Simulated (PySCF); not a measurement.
C4H5BS.
SMILES with atom numbers: `[BH2:1][c:2]1[cH:3][cH:4][cH:5][s:6]1` (hydrogens: H7, H8 on B1; H9 on C3; H10 on C4; H11 on C5)

Structure used (PBE0-D3(BJ)/def2-SVP), in Å, numbered top down from 1:
```xyz
11
C4H5BS angstrom
B      2.2287    0.1465   -0.0091
C      0.7105    0.1747   -0.0762
C     -0.1871   -0.8889   -0.0281
C     -1.5395   -0.5027   -0.1179
C     -1.6761    0.8668   -0.2363
S     -0.1726    1.6617   -0.2370
H      2.7900   -0.9187    0.1007
H      2.8739    1.1669   -0.0642
H      0.1519   -1.9217    0.0709
H     -2.3858   -1.1904   -0.0982
H     -2.6051    1.4308   -0.3225
```

Level of theory: TDDFT wB97X-D/def2-SVPD, vertical, gas phase, core orbitals frozen in the response in PySCF.

Each state is given a Gaussian of 0.4 eV full width at half maximum, with ε(max) = 2.175×10⁸ f / Δν̃ (Δν̃ the width in cm⁻¹). The width is an assumption, not a result. The curve ends short of the highest state used, and states not computed would add to its high-energy end.

```json
{"λ (nm)": "198.8", "ε (L mol⁻¹ cm⁻¹)": "292"}
{"λ (nm)": "200.4", "ε (L mol⁻¹ cm⁻¹)": "263"}
{"λ (nm)": "202.1", "ε (L mol⁻¹ cm⁻¹)": "216"}
{"λ (nm)": "203.8", "ε (L mol⁻¹ cm⁻¹)": "162"}
{"λ (nm)": "205.5", "ε (L mol⁻¹ cm⁻¹)": "114"}
{"λ (nm)": "207.2", "ε (L mol⁻¹ cm⁻¹)": "75"}
{"λ (nm)": "208.9", "ε (L mol⁻¹ cm⁻¹)": "49"}
{"λ (nm)": "210.6", "ε (L mol⁻¹ cm⁻¹)": "33"}
{"λ (nm)": "212.2", "ε (L mol⁻¹ cm⁻¹)": "25"}
{"λ (nm)": "213.9", "ε (L mol⁻¹ cm⁻¹)": "22"}
{"λ (nm)": "215.6", "ε (L mol⁻¹ cm⁻¹)": "22"}
{"λ (nm)": "217.3", "ε (L mol⁻¹ cm⁻¹)": "24"}
{"λ (nm)": "219.0", "ε (L mol⁻¹ cm⁻¹)": "28"}
{"λ (nm)": "220.7", "ε (L mol⁻¹ cm⁻¹)": "38"}
{"λ (nm)": "222.4", "ε (L mol⁻¹ cm⁻¹)": "63"}
{"λ (nm)": "224.0", "ε (L mol⁻¹ cm⁻¹)": "113"}
{"λ (nm)": "225.7", "ε (L mol⁻¹ cm⁻¹)": "216"}
{"λ (nm)": "227.4", "ε (L mol⁻¹ cm⁻¹)": "408"}
{"λ (nm)": "229.1", "ε (L mol⁻¹ cm⁻¹)": "735"}
{"λ (nm)": "230.8", "ε (L mol⁻¹ cm⁻¹)": "1255"}
{"λ (nm)": "232.5", "ε (L mol⁻¹ cm⁻¹)": "2029"}
{"λ (nm)": "234.2", "ε (L mol⁻¹ cm⁻¹)": "3109"}
{"λ (nm)": "235.9", "ε (L mol⁻¹ cm⁻¹)": "4525"}
{"λ (nm)": "237.5", "ε (L mol⁻¹ cm⁻¹)": "6161"}
{"λ (nm)": "239.2", "ε (L mol⁻¹ cm⁻¹)": "8179"}
{"λ (nm)": "240.9", "ε (L mol⁻¹ cm⁻¹)": "10394"}
{"λ (nm)": "242.6", "ε (L mol⁻¹ cm⁻¹)": "12680"}
{"λ (nm)": "244.3", "ε (L mol⁻¹ cm⁻¹)": "14882"}
{"λ (nm)": "246.0", "ε (L mol⁻¹ cm⁻¹)": "16839"}
{"λ (nm)": "247.7", "ε (L mol⁻¹ cm⁻¹)": "18406"}
{"λ (nm)": "249.3", "ε (L mol⁻¹ cm⁻¹)": "19421"}
{"λ (nm)": "251.0", "ε (L mol⁻¹ cm⁻¹)": "19941"}
{"λ (nm)": "252.7", "ε (L mol⁻¹ cm⁻¹)": "19865"}
{"λ (nm)": "254.4", "ε (L mol⁻¹ cm⁻¹)": "19220"}
{"λ (nm)": "256.1", "ε (L mol⁻¹ cm⁻¹)": "18076"}
{"λ (nm)": "257.8", "ε (L mol⁻¹ cm⁻¹)": "16538"}
{"λ (nm)": "259.5", "ε (L mol⁻¹ cm⁻¹)": "14731"}
{"λ (nm)": "261.2", "ε (L mol⁻¹ cm⁻¹)": "12780"}
{"λ (nm)": "262.8", "ε (L mol⁻¹ cm⁻¹)": "10922"}
{"λ (nm)": "264.5", "ε (L mol⁻¹ cm⁻¹)": "9020"}
{"λ (nm)": "266.2", "ε (L mol⁻¹ cm⁻¹)": "7268"}
{"λ (nm)": "267.9", "ε (L mol⁻¹ cm⁻¹)": "5717"}
{"λ (nm)": "269.6", "ε (L mol⁻¹ cm⁻¹)": "4392"}
{"λ (nm)": "271.3", "ε (L mol⁻¹ cm⁻¹)": "3298"}
{"λ (nm)": "273.0", "ε (L mol⁻¹ cm⁻¹)": "2422"}
{"λ (nm)": "274.6", "ε (L mol⁻¹ cm⁻¹)": "1776"}
{"λ (nm)": "276.3", "ε (L mol⁻¹ cm⁻¹)": "1251"}
{"λ (nm)": "278.0", "ε (L mol⁻¹ cm⁻¹)": "863"}
{"λ (nm)": "279.7", "ε (L mol⁻¹ cm⁻¹)": "584"}
{"λ (nm)": "281.4", "ε (L mol⁻¹ cm⁻¹)": "388"}
{"λ (nm)": "283.1", "ε (L mol⁻¹ cm⁻¹)": "253"}
{"λ (nm)": "284.8", "ε (L mol⁻¹ cm⁻¹)": "162"}
{"λ (nm)": "286.4", "ε (L mol⁻¹ cm⁻¹)": "105"}
{"λ (nm)": "288.1", "ε (L mol⁻¹ cm⁻¹)": "65"}
{"λ (nm)": "289.8", "ε (L mol⁻¹ cm⁻¹)": "39"}
{"λ (nm)": "291.5", "ε (L mol⁻¹ cm⁻¹)": "24"}
```

Q: Where are the band maxima, and which computed states make them?

A: 252 nm (4.93 eV), ε about 20000, made up of S1 (54%) and S2 (46%) (ε in L mol⁻¹ cm⁻¹; maxima over ε = 5, shares over 10%). At its high-energy end, 6.24 eV, the curve is still rising (ε about 290, from S4). The states used: S1 4.85 eV (f 0.176); S2 5.01 eV (f 0.155); S3 5.68 eV (f 0.0003); S4 6.27 eV (f 0.0044); S5 6.74 eV (f 0.0008); S6 6.84 eV (f 0.0026).

Q: On this curve, what absorbance would a 10⁻³ mol/L sample give at 254 nm over a 1 cm path?

A: 254 nm is 4.881 eV, where ε is about 19000 L mol⁻¹ cm⁻¹, so A = ε c l ≈ 19 (Beer–Lambert, with the gas-phase spectrum and the assumed width).

Q: What would ε be at 4.93 eV, the highest of these maxima, with half the width (0.2 eV)?

A: About 28600 L mol⁻¹ cm⁻¹ against 20000, a factor of about 1.4; a lone state at its own centre would give exactly 2.

Q: Coming from long wavelengths, where does ε first pass 100 L mol⁻¹ cm⁻¹?

A: At about 287 nm (4.33 eV), 0.53 eV below S1.

The TDDFT wB97X-D/def2-SVPD run behind this (11 atoms in its input) took 18 s (wall time) on one thread of Arm Neoverse V2, with a peak memory of 0.8 GiB. The host was shared with other jobs, which can slow a run.
